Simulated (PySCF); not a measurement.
**Debugging a PySCF script (H3O3Ru)**

```python
from pyscf import gto, scf

mol = gto.M(
    atom='Ru 0 0 0; O 2.0249 0.0031 0; O -1.0151 1.752 0; O -1.0098 -1.7551 0; H 2.5425 -0.8504 0; H -0.5348 2.627 0; H -2.0077 -1.7766 0',
    basis='6-31g(3d)',
    charge=0,
    spin=5,
    verbose=3,
)
mf = scf.UHF(mol)
mf.kernel()
mf.dip_moment()
print('orbital energies (hartree):', [e[max(0, n-3):n+3].round(4) for e, n in zip(mf.mo_energy, mol.nelec)])
```

```bash
$ OMP_NUM_THREADS=1 python input.py
```

The log, shortened:

```
pyscf.lib.exceptions.BasisNotFoundError: Basis set not found for Ru

During handling of the above exception, another exception occurred:

KeyError: 'Basis set 6-31g(3d) does not exist'

During handling of the above exception, another exception occurred:

pyscf.lib.exceptions.BasisNotFoundError: Basis set not found for Ru in 6-31g(3d)
```

Problem. Which setting is at fault, why, and what does a mended input give?

Solution. The basis set (6-31g(3d)): PySCF finds no basis of that name for these elements; a set that covers every element, with its core potential where it needs one, cures it. With this edit
```diff
-     basis='6-31g(3d)',
+     basis='def2-svp',
+     ecp={'Ru': 'def2-svp'},
```
the run finishes: E(SCF) = -320.243059 Eh, ⟨S²⟩ = 8.769, μ(SCF) = 0.00 D.

No search for the lowest solution was made, and open d or f shells often end in a higher one.
